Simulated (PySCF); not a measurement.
## `C[Se]c1ccc(N(C)C)cc1`, C9H13NSe: shieldings with and without spin–orbit coupling

Structure with atom numbers: `[CH3:1][Se:2][c:3]1[cH:4][cH:5][c:6]([N:7]([CH3:8])[CH3:9])[cH:10][cH:11]1` (H(Xn): hydrogen on atom n).

Level of theory for the GIAO shieldings: PBE0/pcSseg-1 (x2c-TZVPall-2c with s functions decontracted on Se), gas phase, Gaussian nuclear model, structure from GFN2-xTB (PySCF 2.14 with density-fitted X2C routines). The geometry comes from tight binding; its bonds to heavy atoms can be off by up to a tenth of an ångström.

Equivalent atoms are averaged.

Isotropic shieldings, spin-free X2C:
| atoms | σ (ppm) |
| --- | --- |
| Se2 | 1582 |
| N7 | 207.7 |
| C1 | 170.0 |
| C3 | 51.2 |
| C4/C11 | 53.9 |
| C5/C10 | 71.8 |
| C6 | 36.5 |
| C8/C9 | 145.1 |
| H(C1) | 29.38 |
| H(C4)/H(C11) | 24.48 |
| H(C5)/H(C10) | 25.16 |
| H(C8)/H(C9) | 28.64 |

**Question.** Give the shieldings of the two-component calculation and the changes.

**Answer.** 
| atoms | place against the nearest atom past Zn | spin change | σ, full (ppm) |
| --- | --- | --- | --- |
| Se2 | itself | +271 | 1853 |
| N7 | 5 bonds away | +0.8 | 208.6 |
| C1 | bonded | +9.0 | 179.0 |
| C3 | bonded | +10.4 | 61.6 |
| C4/C11 | 2 bonds away | +0.1 | 54.1 |
| C5/C10 | 3 bonds away | +0.1 | 71.9 |
| C6 | 4 bonds away | +0.5 | 37.0 |
| C8/C9 | 6 bonds away | +0.6 | 145.7 |
| H(C1) | 2 bonds away | -0.11 | 29.27 |
| H(C4)/H(C11) | 3 bonds away | -0.05 | 24.43 |
| H(C5)/H(C10) | 4 bonds away | +0.01 | 25.17 |
| H(C8)/H(C9) | 7 bonds away | +0.01 | 28.65 |

Spin change: spin–orbit X2C less spin-free X2C; at a heavy nucleus it also holds the spin-dependent field terms, which shield all compounds of the element alike (a few ppm at F already). Among H and C the largest spin change is at C3 (bonded): shielded by 10.4 ppm, so its chemical shift falls against a spin-free estimate.

**Question.** How much does spin–orbit coupling lower the total energy, and what happens to the HOMO–LUMO gap?

**Answer.** With screened-nuclear spin–orbit coupling the energy falls by 1.7 eV, nearly all of it in the cores of the heavy atoms; the gap stays at 4.99 eV.

Of two timed runs behind this (inputs of 24 atoms), the shorter took 3.2 min of wall time and the longer 10 min, on one thread of Arm Neoverse V1. The hosts were shared with other jobs.
